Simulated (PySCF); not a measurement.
**Diatomics of H with the halogens**

PBE0 with double-zeta basis sets in PySCF, for the lowest determinant that a PBE0 search found; no spin–orbit coupling. De refers to high-spin ground-configuration atoms. A positive dipole means M(−)H(+).

```
 M                        basis  state (unpaired electrons)  Re (Å)  ωe (cm⁻¹)  De (eV)  μ (D)
 F                    def2-SVPD      singlet (closed shell)   0.920       4150     5.96   1.84
Cl  aug-cc-pVDZ/aug-cc-pV(D+d)Z      singlet (closed shell)   1.286       2993     4.53   1.15
Br   aug-cc-pVDZ/aug-cc-pVDZ-PP      singlet (closed shell)   1.428       2656     3.91   0.82
 I                   x2c-SVPall      singlet (closed shell)   1.613       2351     3.33   0.63
At                     def2-SVP      singlet (closed shell)   1.707       2171     3.00   0.19
```

The shortest bond is that of HF (0.920 Å), the longest that of HAt (1.707 Å). HF is bound most strongly (5.96 eV) and HAt least (3.00 eV).

The rows differ in basis set, which adds steps of its own.

Down a group the atoms grow and get heavier, so bonds lengthen and wavenumbers fall; this series shows no clear exception.

These are scalar-relativistic numbers at best; spin–orbit coupling would shift them, the dissociation energy most.
